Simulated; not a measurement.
Reactions of `N=C[SiH2][GeH2][F]`.

Program: an electronic-structure code. Geometries: PBE0-D4/def2-TZVP. ΔE: electronic, gas phase. CBS: MP2 limit from def2 TZ/QZ plus the TZ coupled-cluster correction, frozen cores. This one scheme is used for every species. DFT in def2-TZVPP. B3LYP here is the variant with VWN-RPA as its local correlation; programs differ in this. def2 core potentials past Kr. For Ga, Ge, Se, Te outer-core shells are correlated without core-valence functions, which leaves a few kJ/mol of doubt a bond. Scalar relativity is left out up to krypton. Each species was taken in one conformer, which may not be the lowest.

```csv
reaction,CCSD(T)/CBS(def2) (kJ/mol)
`N=C[SiH2][GeH2][F]` → `[F][GeH]` + `N=C[SiH3]`,?
`N=C[SiH2][GeH2][F]` + `CC(C)Cl` → `C[CH](Cl)[GeH2][F]` + `C[SiH2]C=N`,-8
`N=C[SiH2][GeH2][F]` + H₂ → `[F][GeH2][SiH3]` + `C=N`,-32
`N=C[SiH2][GeH2][F]` + NH₃ → `N=C[SiH2]N` + `[F][GeH3]`,?
`N=C[SiH2][GeH2][F]` + `C[Se]C` → `C[SiH2][GeH2][F]` + `C[Se]C=N`,-36
`N=C[SiH2][GeH2][F]` + BH₃ → `[F][GeH3]` + `B[SiH2]C=N`,30
`N=C[SiH2][GeH2][F]` + H₂Se → `N=C[SeH]` + `[F][GeH2][SiH3]`,13
`N=C[SiH2][GeH2][F]` + `[CH3][GaH][F]` → `[CH3][GaH][GeH2][F]` + `N=C[SiH2]F`,-50
`N=C[SiH2][GeH2][F]` + `[CH3][Zn][TeH]` → `[CH3][Zn][Te][GeH2][F]` + `N=C[SiH3]`,-77
`N=C[SiH2][GeH2][F]` + `C[Se]CO` → `O[SiH2][GeH2][F]` + `C[Se]CC=N`,?
```

(1) Fill in the missing values. (Best estimate.)

Largest T1 diagnostic: 0.014, for `[F][GeH]`.

## Answers

(1) The program gave: `N=C[SiH2][GeH2][F]` → `[F][GeH]` + `N=C[SiH3]`: +127.7 kJ/mol; `N=C[SiH2][GeH2][F]` + NH₃ → `N=C[SiH2]N` + `[F][GeH3]`: -34.3 kJ/mol; `N=C[SiH2][GeH2][F]` + `C[Se]CO` → `O[SiH2][GeH2][F]` + `C[Se]CC=N`: -162.5 kJ/mol.

Wall times of runs on species here (2 to 12 atoms): PBE0-D4/def2-TZVPP single point (27 runs), 0.05 to 6.5 s each on 2 to 4 threads, plus one NVIDIA H100 GPU for one of the runs; PBE0-D4/def2-TZVP vibrational analysis (22 runs), 0.15 s to 3.4 min each on 2 to 4 threads, plus one NVIDIA H100 GPU for one of the runs. They ran on various AMD EPYC, Arm Neoverse and Intel Xeon processors (where recorded). Some hosts and some GPUs were shared, and the program was a development build.
